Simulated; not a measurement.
Task: All-electron atom: Cm IX in [Rn] 7s2 (not the ground configuration). Calculated with a radial shooting solver on a logarithmic mesh with Libxc functionals: scalar-relativistic Kohn-Sham, BLYP, spin-unpolarised, spherical densities, point nucleus. Some entries of the table are withheld. Estimate them.

orbital  occ.  eigenvalue (eV)  <r> (bohr)
1s          2        -129141.1     0.01277
2s          2        -24670.12     0.05363
2p          6        -20174.53     0.05065
3s          2        -6429.384      0.1385
3p          6        -5195.370      0.1439
3d         10        -4201.124      0.1312
4s          2        -1791.023      0.2985
4p          6        -1388.736      0.3236
4d         10        -1010.591      0.3348
4f         14        -619.1569      0.3267
5s          2        -519.0809      0.6083
5p          6        -390.0417         (1)
5d         10              (2)      0.7769
6s          2        -175.7966       1.212
6p          6        -136.1443       1.399
6d          0         -95.4598       1.698
7s          2         -81.2321       2.252
7p          0         -67.1455       2.582

Result: 
(1) 5p <r> (bohr): 0.6825
(2) 5d eigenvalue (eV): -260.0973

Time and hardware: the run behind this needed 0.18 s of wall time on one thread of Arm Neoverse V2. The host was shared, so the time is rough.
